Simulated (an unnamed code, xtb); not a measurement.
This triplet lies 0.12 eV above the relaxed singlet at the level frozen-core CCSD(T)/aug-cc-pVDZ // B3LYP-D3(BJ)/def2-TZVPD (unnamed code); other levels give the other order.

A geometry relaxed with GFN2-xTB (xtb 6.7.1), charge -1, multiplicity 3:

```xyz
6

O     -0.8550     1.1787    -0.0216
H     -1.8526    -0.6063     0.2185
H      1.4413     0.7030    -0.1873
O      1.6685    -0.2324    -0.1318
C     -0.8386    -0.1181     0.0849
B      0.4363    -0.9249     0.0373
```

Write the SMILES of this molecule.

`O=C[B-]O`
